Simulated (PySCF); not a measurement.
Choosing a molecule for a target property.

Each SMILES stands for a single optimised conformer of the isolated species, non-relativistic unless stated; the electronic structure was computed with PySCF and density fitting.

Dipoles, sizes and rotational constants follow the conformer. The torsions of the flexible species, by atom-mapped SMILES:
- `[CH2:1]=[C:2]([CH3:3])[CH2:4][C@@H:5]1[SiH2:6][C@@H:7]1[O:8][CH3:9]`: C1–C2–C4–C5 101°, C2–C4–C5–Si6 -74°, Si6–C7–O8–C9 -163°
- `[CH3:1][C:2](=[S:3])[C:4]([CH3:5])=[C:6]([CH3:7])[CH3:8]`: C1–C2–C4–C5 19°
- `[CH3:1][CH2:2][C@@:3]1([SiH3:4])[CH2:5][C@H:6]1[C:7]([CH3:8])=[O:9]`: C1–C2–C3–Si4 61°, C5–C6–C7–C8 -163°
- `[CH3:1][CH2:2][O:3][Si:4]([CH3:5])([CH3:6])[CH3:7]`: C1–C2–O3–Si4 180°, C2–O3–Si4–C5 -61°
- `[CH3:1][S@@:2](=[O:3])[CH2:4][C:5](=[O:6])[O:7][SiH3:8]`: C1–S2–C4–C5 60°, S2–C4–C5–O6 -113°, C4–C5–O7–Si8 -177°
- `[SiH3:1][CH2:2]/[P:3]=[P:4]/[CH:5]1[CH2:6][CH2:7][CH2:8]1`: Si1–C2–P3–P4 89°, P3–P4–C5–C6 116°

Question: Wanted: HOMO energy above -6.8 eV (PBE0/pcSseg-1) and dipole moment above 2.6 D (PBE0/pcSseg-1), at GFN2-xTB geometries. Which candidate meets both?
A. `C=C(C)C[C@@H]1[SiH2][C@@H]1OC`
B. `[C@@]1([SiH3])([C@@H](C1)C(=O)C)CC`
C. `CCO[Si](C)(C)C`
D. `CC(=S)C(C)=C(C)C`
E. `C[S@@](=O)CC(O[SiH3])=O`

Answer: D. Computed values:
| species | HOMO energy | dipole moment |
| --- | --- | --- |
| CCO[Si](C)(C)C | -7.59 eV | 1.03 D |
| [C@@]1([SiH3])([C@@H](C1)C(=O)C)CC | -7.16 eV | 2.18 D |
| C[S@@](=O)CC(O[SiH3])=O | -6.98 eV | 3.11 D |
| C=C(C)C[C@@H]1[SiH2][C@@H]1OC | -6.58 eV | 1.47 D |
| CC(=S)C(C)=C(C)C | -5.80 eV | 3.49 D |

Question: Wanted: smallest rotational constant above 0.8 GHz (GFN2-xTB) and HOMO–LUMO gap above 6 eV (PBE0/pcSseg-1), at GFN2-xTB geometries. Which candidate meets both?
A. `[SiH3]C/P=P/C1CCC1`
B. `[Si](C)(C)(OCC)C`
C. `CC(=S)C(C)=C(C)C`
D. `C=C(C)C[C@@H]1[SiH2][C@@H]1OC`

Answer: B. Computed values:
```
                      species  smallest rotational constant  HOMO–LUMO gap
           [SiH3]C/P=P/C1CCC1                     0.476 GHz        4.47 eV
C=C(C)C[C@@H]1[SiH2][C@@H]1OC                     0.715 GHz        6.95 eV
             CC(=S)C(C)=C(C)C                     0.911 GHz        3.74 eV
             [Si](C)(C)(OCC)C                     1.180 GHz        8.77 eV
```

Timing: 6 timed runs behind this (PBE0/pcSseg-1 NMR shielding; inputs of 16 to 23 atoms) needed 24 s to 2.4 min of wall time each (median 48 s), on one thread of various Arm Neoverse and Intel Xeon processors (where recorded). Some hosts were shared with other jobs.
